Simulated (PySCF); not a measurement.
## What settings do to a single point of Ho(CH3)3

The sound run of Ho(CH3)3 (singlet in the valence; each metal's 4f electrons, 10 of them, lie in its core potential, out of spins and levels) uses PySCF 2.14.0, RKS B3LYP, Ho lcecp-1-SVP with ECP56, C def2-SVP, H def2-SVP; non-relativistic Hamiltonian with scalar-relativistic core potentials where named; density fitting; no spin-orbit coupling, grid (50, 194), threshold 1e-8 Eh and 55 cycles, at the relaxed geometry:

```xyz
13

Ho    0.0000    0.0000    0.8014
C     2.2134   -0.0051   -0.0430
H     2.2881    0.6789   -0.9123
H     2.9823    0.3372    0.6809
H     2.5358   -1.0036   -0.3969
C    -1.1023    1.9194   -0.0430
H    -1.7320    1.6421   -0.9123
H    -1.7832    2.4142    0.6809
H    -0.3988    2.6978   -0.3969
C    -1.1111   -1.9144   -0.0430
H    -0.5561   -2.3210   -0.9123
H    -1.1992   -2.7514    0.6809
H    -2.1370   -1.6943   -0.3969
```

There Ho1 has a Mulliken charge of 0.99 e and the dipole about the centre of mass is 4.24 D. Each run below changes one thing and starts from free metal ions and neutral atoms unless it says otherwise; with 55 cycles, smearing, a level shift and second-order steps follow where DIIS fails, and their cycles count. Energy shifts count from the sound run. On f atoms grids over 110 angular points are at least (60, 302).

```csv
change,outcome,cycles,energy shift (eV),largest force component (eV/Å),charge on Ho1 (e),dipole about the centre of mass (D)
"grid (15, 26)",converged,8,0.70,0.76,1.06,4.27
threshold 0.0001,converged,6,0.0000,0.02,0.99,4.24
"charge changed by +4, spin kept, limit 64 cycles",converged,12,–,5.61,1.80,5.87
all coordinates × 1.05,converged,8,0.59,1.41,1.02,4.54
```

(1) How does the run with this change end: start from a density of up to 30 smeared cycles (not counted)?

Unsound on purpose, so not properties of the compound: grid (15, 26); charge changed by +4, spin kept, limit 64 cycles.

Forces carry noise of the integration grid, about 0.01 to 0.03 eV/Å.

An lcecp potential fixes the number of 4f electrons, so in runs with it no electron can move into or out of that shell.

## Answers

(1) outcome converged, cycles 7, energy shift (eV) 0.0000, largest force component (eV/Å) 0.02, charge on Ho1 (e) 0.99, dipole about the centre of mass (D) 4.24.

Timing: 6 timed runs behind this (inputs of 13 atoms) needed 3.8 s to 1.7 min of wall time each (median 6.7 s), on 2 threads of Arm Neoverse V1. The hosts were shared with other jobs.
